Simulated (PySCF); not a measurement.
Cost against size for one kind of job: GIAO PBE0/pcSseg-1 NMR shielding, non-relativistic, gas phase (PySCF); work: shieldings, charges and field gradients. Hardware: one thread of an Arm Neoverse V2, no GPU, shared host. The host was shared with other jobs, so the times are rough.

```json
{"species (SMILES)": "B[C@H]([SiH3])CF", "atoms": "13", "electrons": "48", "basis functions": "132", "SCF cycles": "12", "wall time": "11 s"}
{"species (SMILES)": "O=COCB(Cl)Cl", "atoms": "10", "electrons": "70", "basis functions": "148", "SCF cycles": "14", "wall time": "?"}
{"species (SMILES)": "C#C/C=C(\\C#C)C(=C)C", "atoms": "17", "electrons": "62", "basis functions": "193", "SCF cycles": "15", "wall time": "26 s"}
{"species (SMILES)": "CC#Cc1ccccc1", "atoms": "17", "electrons": "62", "basis functions": "193", "SCF cycles": "14", "wall time": "22 s"}
{"species (SMILES)": "CC#CC(=O)C(F)(F)CF", "atoms": "15", "electrons": "76", "basis functions": "195", "SCF cycles": "16", "wall time": "25 s"}
{"species (SMILES)": "CC(=O)C#CCC(F)(F)F", "atoms": "15", "electrons": "76", "basis functions": "195", "SCF cycles": "15", "wall time": "29 s"}
{"species (SMILES)": "CS[SiH2]OCC[SiH3]", "atoms": "19", "electrons": "82", "basis functions": "200", "SCF cycles": "13", "wall time": "34 s"}
{"species (SMILES)": "C=CN(C)N(C)CC", "atoms": "22", "electrons": "64", "basis functions": "206", "SCF cycles": "13", "wall time": "33 s"}
{"species (SMILES)": "CO[Si@@H](Cl)[SiH2]C(Cl)Cl", "atoms": "15", "electrons": "106", "basis functions": "206", "SCF cycles": "13", "wall time": "31 s"}
{"species (SMILES)": "C[N@@H+]([AlH3-])[Si](C)(C)C", "atoms": "23", "electrons": "74", "basis functions": "213", "SCF cycles": "12", "wall time": "38 s"}
{"species (SMILES)": "CO/C=C(/C)O[SiH2]CF", "atoms": "20", "electrons": "80", "basis functions": "215", "SCF cycles": "14", "wall time": "34 s"}
{"species (SMILES)": "CC(C)[Si]([SiH3])([SiH3])[SiH3]", "atoms": "23", "electrons": "90", "basis functions": "227", "SCF cycles": "12", "wall time": "46 s"}
{"species (SMILES)": "CO[C@@H](C(C)(C)[O-])C(F)(F)F", "atoms": "21", "electrons": "90", "basis functions": "237", "SCF cycles": "16", "wall time": "?"}
```

Question: Estimate the withheld figures.

Answer: `O=COCB(Cl)Cl`: 14 s; `CO[C@@H](C(C)(C)[O-])C(F)(F)F`: 55 s.

Question: Which species took longest, and how many times the shortest run?

Answer: `CO[C@@H](C(C)(C)[O-])C(F)(F)F`, at 55 s: about 5 times the shortest (11 s).
